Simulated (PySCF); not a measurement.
C₄H₁₂F₂In₂, singlet, geometry from GFN2-xTB (such geometries of metal compounds can be far from the true shape) (all electrons, no relativity). Base run: M062X/STO-3G run with PySCF.

Geometry (Å):
```xyz
20

In     1.7904     0.0224     0.0045
In    -1.7910    -0.0223    -0.0048
F     -0.0219     1.4319    -0.0011
C      2.1722     0.0360     2.1986
H      1.9563    -0.9603     2.5744
H      1.4825     0.7605     2.6225
H      3.2005     0.3120     2.4131
C      2.1723     0.0194    -2.1898
H      1.9430    -0.9760    -2.5598
H      3.2042     0.2803    -2.4060
H      1.4924     0.7505    -2.6183
F      0.0216    -1.4322     0.0092
C     -2.1840    -0.0205     2.1874
H     -3.2013    -0.3356     2.4005
H     -2.0110     0.9884     2.5516
H     -1.4676    -0.7107     2.6241
C     -2.1568    -0.0353    -2.2019
H     -1.4567    -0.7523    -2.6215
H     -1.9471     0.9637    -2.5742
H     -3.1807    -0.3206    -2.4255
```
All else is at PySCF's defaults.
Base energy -11724.73245 Eh.

Each row names what was changed in the base input (with any setting that the change needs).

| change | ΔE vs base (eV) | <S^2> | SCF cycles | dipole (D) |
|---|---|---|---|---|
| base | 0.00 | 0.000 | 9 | 0.01 |
| charge = 0; multiplicity = 3 | 7.86 | 2.005 | 30 | 0.01 |
| charge = 1; multiplicity = 2 | 7.59 | 0.771 | 29 | - |
| charge = 0; multiplicity = 3; reference = restricted open-shell | 6.92 | 2.000 | 31 | 1.29 |
| charge = -1; multiplicity = 2; reference = restricted open-shell | (withheld) | 0.750 | 32 | - |
| charge = -1; multiplicity = 2 | 6.00 | 0.754 | 17 | - |
| reference = unrestricted | 0.00 | 0.000 | 12 | 0.01 |

Q: Fill in the missing entry. The unrestricted anion and triplet runs converged on higher SCF solutions, not the lowest ones.

A: 
- charge = -1; multiplicity = 2; reference = restricted open-shell, ΔE vs base (eV): 5.27
For the same state, an unrestricted energy cannot lie above the restricted open-shell one. Here it does, for the anion (6.00 against 5.27 eV) and the triplet (7.86 against 6.92 eV), so these steps come from the SCF landing on different solutions, not from the spin restriction.

Open shells are given as the SCF converged; they aren't shown to be the lowest states, and a large step between rows can be another state.

All states are at the same geometry, so the differences are vertical. Another spin state of an ion may lie lower. Anions depend strongly on diffuse functions, and one that lies above the neutral species isn't bound at this level. A row whose <S^2> is well above S(S+1) is a mixture of spin states.
